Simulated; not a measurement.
Caution: the highest occupied level lies above zero: the isolated polyanion is unbound against loss of an electron, or held by its Coulomb barrier alone, so the level follows the basis.  By single points with B3LYP-D3(BJ)/def2-SVPD it is the lowest of the spin states computed. This state lies 0.57 eV below the relaxed state of multiplicity 3. def2 core potentials replace the inner electrons of Y.

B3LYP has the VWN-RPA correlation part, as in Gaussian. 

# C6H14N4Y2 (charge -2) with the pieces (SMILES) c1ccccc1 (charge -2, multiplicity 1)

All values below come from B3LYP-D3(BJ)/def2-SVPD // PBE-D3(BJ)/def2-SVP.

```yaml
HOMO: 3.89 eV
vertical detachment energy (Delta-SCF): -2.46 eV
total_energy: -532.5954 Ha
```

```xyz
26

C      1.4675    -0.0069     0.0000
C      0.7366     1.2700    -0.1357
C     -0.7251     1.2778     0.1153
C     -1.4663     0.0052    -0.0006
C     -0.7354    -1.2736    -0.1155
C      0.7262    -1.2776     0.1361
H      2.5672    -0.0113     0.0010
H      1.2875     2.2078     0.0375
H     -1.2684     2.2174    -0.0719
H     -2.5660     0.0096    -0.0008
H     -1.2865    -2.2086     0.0718
H      1.2696    -2.2199    -0.0365
Y      0.0005     0.0165     2.1115
Y      0.0012    -0.0177    -2.1115
N      1.4400     0.9691     3.5921
H      2.4221     1.2388     3.4281
H      1.1723     1.4647     4.4562
N     -1.4412    -0.9097     3.6071
H     -2.4246    -1.1761     3.4456
H     -1.1791    -1.3923     4.4803
N      1.4311    -0.9843    -3.5927
H      1.1588    -1.4747    -4.4583
H      2.4107    -1.2638    -3.4298
N     -1.4293     0.9264    -3.6065
H     -1.1603     1.4076    -4.4783
H     -2.4091     1.2055    -3.4447
```
Charge -2, spin multiplicity 1.
